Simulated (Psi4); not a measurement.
H$_{3}$AlCl$_{2}$O, singlet, geometry from GFN2-xTB (such geometries of metal compounds can be far from the true shape); FNO-CCSD(T)/cc-pVDZ in Psi4.

The Psi4 input:
```
memory 2 GB

molecule mol {
0 1
Al   -0.363208    0.149387    0.353758
H    -1.471300    0.320446    1.393396
Cl    1.540663    0.315855    1.099360
Cl   -0.892223    0.685202   -1.554489
O    -0.476237   -1.819558    0.183350
H     0.023447   -2.443020    0.721304
H    -1.044043   -2.280960   -0.443139
}

set {
  basis cc-pvdz
  reference rhf
  freeze_core true
}

energy('fno-ccsd(t)')
print_variables()
```

Output, abridged:

```
   => Loading Basis Set <=

    Name: CC-PVDZ
    Role: ORBITAL
    Keyword: BASIS

         ---------------------------------------------------------
                                   SCF
               by Justin Turney, Rob Parrish, Andy Simmonett
                          and Daniel G. A. Smith
                              RHF Reference
         ---------------------------------------------------------

  ==> Geometry <==

    Molecular point group: c1
    Full point group: C1

    Geometry (in Angstrom), charge = 0, multiplicity = 1:

       Center              X                  Y                   Z               Mass
    ------------   -----------------  -----------------  -----------------  -----------------
         AL          -0.386897692303     0.101992215117     0.368879019605    26.981538530000
         H           -1.494989692303     0.273051215117     1.408517019605     1.007825032230
         CL           1.516973307697     0.268460215117     1.114481019605    34.968852682000
         CL          -0.915912692303     0.637807215117    -1.539367980395    34.968852682000
         O           -0.499926692303    -1.866952784883     0.198471019605    15.994914619570
         H           -0.000242692303    -2.490414784883     0.736425019605     1.007825032230
         H           -1.067732692303    -2.328354784883    -0.428017980395     1.007825032230

  Running in c1 symmetry.

  Rotational constants: A =      0.15487  B =      0.06872  C =      0.05201 [cm^-1]
  Rotational constants: A =   4642.75137  B =   2060.19051  C =   1559.23808 [MHz]
  Nuclear repulsion =  267.746124680123160

  Charge       = 0
  Multiplicity = 1
  Electrons    = 58
  Nalpha       = 29
  Nbeta        = 29

  ==> Algorithm <==

  SCF Algorithm Type is PK.
  DIIS enabled.
  MOM disabled.
  Fractional occupation disabled.
  Guess Type is SAD.
  Energy threshold   = 1.00e-08
  Density threshold  = 1.00e-08
  Integral threshold = 1.00e-12

  ==> Primary Basis <==

  Basis Set: CC-PVDZ
    Blend: CC-PVDZ
    Number of shells: 39
    Number of basis functions: 83
    Number of Cartesian functions: 87
    Spherical Harmonics?: true
    Max angular momentum: 2

  ==> Integral Setup <==

  Using in-core PK algorithm.
   Calculation information:
      Number of atoms:                   7
      Number of AO shells:              39
      Number of primitives:            187
      Number of atomic orbitals:        87
      Number of basis functions:        83

      Integral cutoff                 1.00e-12
      Number of threads:                 1

  Performing in-core PK
  Using 12155682 doubles for integral storage.
  We computed 290351 shell quartets total.
  Whereas there are 304590 unique shell quartets.

  ==> DiskJK: Disk-Based J/K Matrices <==

    J tasked:                  Yes
    K tasked:                  Yes
    wK tasked:                  No
    Schwarz Cutoff:          1E-12

  Minimum eigenvalue in the overlap matrix is 1.9586160458E-02.
  Reciprocal condition number of the overlap matrix is 4.4919234353E-03.
    Using symmetric orthogonalization.

  ==> Pre-Iterations <==

  SCF Guess: Superposition of Atomic Densities via on-the-fly atomic UHF (no occupation information).

   -------------------------
    Irrep   Nso     Nmo
   -------------------------
     A         83      83
   -------------------------
    Total      83      83
   -------------------------

  ==> Iterations <==

                        Total Energy        Delta E     RMS |[F,P]|

   @RHF iter SAD: -1237.05076766297884   -1.23705e+03   0.00000e+00
   @RHF iter   1: -1237.63877174231357   -5.88004e-01   4.52083e-03 ADIIS/DIIS
   @RHF iter   2: -1237.69765034845113   -5.88786e-02   2.07244e-03 ADIIS/DIIS
   @RHF iter   3: -1237.70831529170391   -1.06649e-02   3.82925e-04 ADIIS/DIIS
   @RHF iter   4: -1237.70894525678204   -6.29965e-04   1.09311e-04 ADIIS/DIIS
   @RHF iter   5: -1237.70899654249069   -5.12857e-05   2.09915e-05 DIIS
   @RHF iter   6: -1237.70899959570306   -3.05321e-06   5.24439e-06 DIIS
   @RHF iter   7: -1237.70899980422746   -2.08524e-07   1.24523e-06 DIIS
   @RHF iter   8: -1237.70899981554840   -1.13209e-08   2.85463e-07 DIIS
   @RHF iter   9: -1237.70899981616640   -6.18002e-10   4.86969e-08 DIIS
   @RHF iter  10: -1237.70899981619141   -2.50111e-11   9.05881e-09 DIIS
  Energy and wave function converged.

  ==> Post-Iterations <==

    Orbital Energies [Eh]
    ---------------------

    Doubly Occupied:

[...]
    Virtual:

[...]
    Final Occupation by Irrep:
              A
    DOCC [    29 ]
    NA   [    29 ]
    NB   [    29 ]

  @RHF Final Energy: -1237.70899981619141

   => Energetics <=

    Nuclear Repulsion Energy =            267.7461246801231596
    One-Electron Energy =               -2247.7695126211442584
    Two-Electron Energy =                 742.3143881248298612
    Total Energy =                      -1237.7089998161914082

Computation Completed

Properties will be evaluated at   0.000000,   0.000000,   0.000000 [a0]

Properties computed using the SCF density matrix

 Multipole Moments:

 ------------------------------------------------------------------------------------
     Multipole            Electronic (a.u.)      Nuclear  (a.u.)        Total (a.u.)
 ------------------------------------------------------------------------------------

 L = 1.  Multiply by 2.5417464519 to convert [e a0] to [Debye]
 Dipole X            :          2.2562851           -2.5965180           -0.3402329
 Dipole Y            :          2.9179102           -5.1946597           -2.2767495
 Dipole Z            :         -1.6623261            1.6573675           -0.0049585
 Magnitude           :                                                    2.3020363

 ------------------------------------------------------------------------------------

 MINTS: Wrapper to libmints.
   by Justin Turney

   Calculation information:
      Number of threads:                 1
      Number of atoms:                   7
[...]
      * MP2 total energy:                  -1238.241539474827
[...]
        *                   CCSD Integral Sort                   *
        *                                                        *
        **********************************************************

        CC integral sort will use                    100.95 mb

        Number of (ab|cd) temporary files:                2
        Number of (ab|ci) temporary files:                3
        Starting temporary file number:                 270

        *****************************************************
        *                                                   *
        *                       CCSD                        *
        *                  Eugene DePrince                  *
        *                                                   *
        *****************************************************

  ==> Input parameters <==

        Freeze core orbitals?                 yes
        Use frozen natural orbitals?          yes
        r_convergence:                  1.000e-07
        e_convergence:                  1.000e-06
        Number of DIIS vectors:                 8
        Number of frozen core orbitals:        16
        Number of active occupied orbitals:    13
        Number of active virtual orbitals:     54
        Number of frozen virtual orbitals:      0

  ==> Memory <==

        minimum memory requirements for CCSD =         11.35 mb
        (T) algorithm:                                  8.51 mb (low-memory)
        memory requirements for CCSD(T) =               8.51 mb

  ==> Define tiling <==

        v(ab,cd) diagrams will be evaluated in   1 blocks.
        v(ab,ci) diagrams will be evaluated in   1 blocks over ov2.
        v(ab,ci) diagrams will be evaluated in   1 blocks over ov.

  Allocate cpu memory (    28.17 mb).....done.
  Initialize cpu memory..................done.

  ==> MP4(SDQ) <==

  Begin singles and doubles coupled cluster iterations

   Iter  DIIS          Energy       d(Energy)          |d(T)|     time
      0   0 1   -0.5692419534   -0.5692419534    0.0144739059        1
      1   1 1   -0.5708225115   -0.0015805582    0.0057849510        0
      2   2 1   -0.5718334182   -0.0010109066    0.0024192744        0
      3   3 1   -0.5718489683   -0.0000155501    0.0005016961        1
      4   4 1   -0.5718208739    0.0000280944    0.0001756634        1
      5   5 1   -0.5718203793    0.0000004946    0.0000468505        0
      6   6 1   -0.5718213077   -0.0000009284    0.0000181096        1
      7   7 1   -0.5718212862    0.0000000215    0.0000041290        0
      8   8 1   -0.5718212267    0.0000000595    0.0000013247        1
      9   8 2   -0.5718212180    0.0000000087    0.0000003748        0
     10   8 3   -0.5718212177    0.0000000002    0.0000001268        1
     11   8 4   -0.5718212224   -0.0000000047    0.0000000466        1

  CCSD iterations converged!

        T1 diagnostic:                         0.007750377151
        D1 diagnostic:                         0.019883853607

        OS MP2 FNO correction:                -0.000000000000
        SS MP2 FNO correction:                 0.000000000000
        MP2 FNO correction:                   -0.000000000000

        OS MP2 correlation energy:            -0.394882212192
        SS MP2 correlation energy:            -0.137657446444
        MP2 correlation energy:               -0.532539658636
      * MP2 total energy:                  -1238.241539474827

        OS MP2.5 correlation energy:          -0.414684774256
        SS MP2.5 correlation energy:          -0.135570715813
        MP2.5 correlation energy:             -0.550255490069
      * MP2.5 total energy:                -1238.259255306260

        OS MP3 correlation energy:            -0.434487336320
        SS MP3 correlation energy:            -0.133483985182
        MP3 correlation energy:               -0.567971321502
      * MP3 total energy:                  -1238.276971137693

        OS MP4(SDQ) correlation energy:       -0.441435104361
        SS MP4(SDQ) correlation energy:       -0.125400831344
        MP4(SDQ) correlation energy:          -0.571458493759
      * MP4(SDQ) total energy:             -1238.280458309951

        OS CCSD correlation energy:           -0.443331181592
        SS CCSD correlation energy:           -0.128490040802
        CCSD correlation energy:              -0.571821222394
      * CCSD total energy:                 -1238.280821038586

  Total time for CCSD iterations:        4.48 s (user)
                                         1.38 s (system)
                                            7 s (total)

  Time per iteration:                    0.37 s (user)
                                         0.11 s (system)
                                         0.64 s (total)

        ==> Resort (ov|vv) integrals for low-memory (T) computation <==

        *******************************************************
        *                                                     *
        *                      CCSD(T)                        *
        *                                                     *
        *******************************************************

        Using low-memory algorithm.

        num_threads:                      1
        memory requirements:        8.51 mb

        Number of abc combinations: 27720

        Computing (T) correction...

        % complete  total time
              10.0
              20.0
              30.0
              40.0
              50.0
              60.0
              70.0
              80.0
              90.0

        (T) energy                            -0.010203042030

        CCSD(T) correlation energy            -0.582024264424
      * CCSD(T) total energy               -1238.291024080615

  Variable Map:
  ----------------------------------------------------------------------------
[...]
  Array Variable Map:
  ----------------------------------------------------------------------------
[...]
[...]
```
